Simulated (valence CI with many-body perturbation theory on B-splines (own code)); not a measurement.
Hyperfine factors and g values of Cn XXXI

Calculated by relativistic CI+MBPT: four valence electrons over a frozen Dirac-Fock core [Xe] 4f14 5d10, radial functions for each j: 8 s, 8 p, 9 d, 9 f, 6 g, 3 h, 2 i, with the one-electron correlation potential Σ1, the two-electron term Σ2, the three-electron term Σ3, Breit, model QED; selected CI, second order for the rest, scaled by the run's own slope (own B-spline code, finite nucleus).

No measured spectrum was set against this ion. As an estimate, large intervals hold to a few tenths of a per cent, small ones and those within an open d or f shell to about a per cent. Core correlation moves these levels by up to 14000 cm⁻¹, and in measured spectra 5 to 20 % of such shifts remained as error; rates that hang on mixing are uncertain with them. The start configuration was taken from a lighter ion of the sequence.

A/g_I is the dipole constant over the nuclear g factor μ/I (μ in nuclear magnetons, uniformly magnetised nucleus), B/Q the quadrupole constant per barn. Both hold the static response of the core; the bare values leave it out. Large factors of s and p1/2 electrons are usually good to 5 to 10 %; those of open d and f shells near neutrality can be off by tens of per cent, and small factors of p3/2, d and f electrons come from cancelling terms and can be off by a factor of two or in sign, in half-filled shells by more. B is blank for J = 1/2, where it vanishes, and for nearly pure S terms. Energies count from the lowest level. Levels with J = 0 are left out.

Levels are named by their leading jj configuration (3d3/2^4 stands for four electrons in 3d with j = 3/2), which in mixed levels can hold well under half, so a name can repeat and another be missing. Letters in brackets count levels of one name in rising energy.

```
                     Level  E (cm⁻¹)      g  A/g_I (MHz)  A/g_I bare  B/Q (MHz/b)  B/Q bare
             (5f5/2^4) J=4       0.0  0.762         7130        5930        -5440     -4100
             (5f5/2^4) J=2     20352  0.856         5970        6010         4840      3740
   (5f5/2^3 5f7/2) J=5 [a]     54283  0.940         4520        4630        -3830     -2950
          (5f5/2^3 6s) J=4     61298  0.676      -194000     -184000         1030       858
   (5f5/2^3 5f7/2) J=4 [a]     67040  0.960         4240        4910        -5500     -4020
   (5f5/2^3 5f7/2) J=1 [a]     70358  0.245        15000       11100         1150       818
   (5f5/2^3 5f7/2) J=6 [a]     73301  0.976         4010        4590         -281      -373
          (5f5/2^3 6s) J=5     73772  0.948       188000      179000          737       621
   (5f5/2^3 5f7/2) J=3 [a]     77195  0.975         4100        4870        -4640     -3400
       (5f5/2^3 5f7/2) J=7     77924  0.991         3760        4550         3900      2580
   (5f5/2^3 5f7/2) J=2 [a]     78061  0.769         7140        6300        -2620     -1810
   (5f5/2^3 5f7/2) J=3 [b]     80262  1.054         2970        3910         5520      4120
       (5f5/2^3 5f7/2) J=8     80994  1.003         3620        4530         8270      5590
   (5f5/2^3 5f7/2) J=2 [b]     86126  1.339        -1280        2060        -1940     -1770
          (5f5/2^3 6s) J=1     90983  0.404      -489000     -467000         -162      -138
   (5f5/2^3 5f7/2) J=5 [b]     94406  1.064         2690        3930         1060       263
      (5f5/2^3 6s) J=2 [a]     96175  1.157       464000      442000          912       659
   (5f5/2^3 5f7/2) J=4 [b]    105170  1.130         1730        3420         8560      6030
      (5f5/2^3 6s) J=2 [b]    107390  0.559      -305000     -291000        -1000      -767
   (5f5/2^3 5f7/2) J=1 [b]    113520  1.496        -3580        -424         2210      1550
          (5f5/2^3 6s) J=3    114960  1.046       311000      297000          816       643
   (5f5/2^3 5f7/2) J=4 [c]    120960  1.110         2000        3580          875       382
 (5f5/2^2 5f7/2^2) J=6 [a]    121440  1.008         3540        4020         -896      -704
   (5f5/2^3 5f7/2) J=6 [b]    126410  1.061         2770        4080         7170      4820
(5f5/2^2 5f7/2 6s) J=6 [a]    128390  1.070       140000      134000         2900      1980
(5f5/2^2 5f7/2 6s) J=5 [a]    130580  0.942       -88600      -83500         1720      1120
   (5f5/2^3 5f7/2) J=5 [c]    130940  1.149         1480        3590        11600      8280
   (5f5/2^3 5f7/2) J=2 [c]    131700  1.302         -783        1650         5250      3790
 (5f5/2^2 5f7/2^2) J=7 [a]    131770  1.050         2920        3900          930       460
   (5f5/2^3 5f7/2) J=3 [c]    132290  1.174         1040        2920          907       428
 (5f5/2^2 5f7/2^2) J=8 [a]    137350  1.068         2660        3890         4310      2710
 (5f5/2^2 5f7/2^2) J=4 [a]    138020  1.000         3660        4510        -5300     -3720
 (5f5/2^2 5f7/2^2) J=5 [a]    140960  1.068         2680        3550        -1010      -971
 (5f5/2^2 5f7/2^2) J=2 [a]    141390  0.970         4150        4570         1630      1010
(5f5/2^2 5f7/2 6s) J=4 [a]    142820  0.961      -105000      -99200        -3080     -2450
 (5f5/2^2 5f7/2^2) J=3 [a]    142910  0.958         4340        4660        -4170     -3030
(5f5/2^2 5f7/2 6s) J=2 [a]    146640  1.329       202000      194000        -3870     -3130
     (5f5/2^2 5f7/2^2) J=1    146990  1.017         3280        4340         -684      -570
(5f5/2^2 5f7/2 6s) J=3 [a]    147540  1.098        97500       93900        -5520     -4280
```

The calculation behind this took 6.7 min of wall time on one thread of Intel Xeon at 2.3 GHz. The host was shared with other jobs.
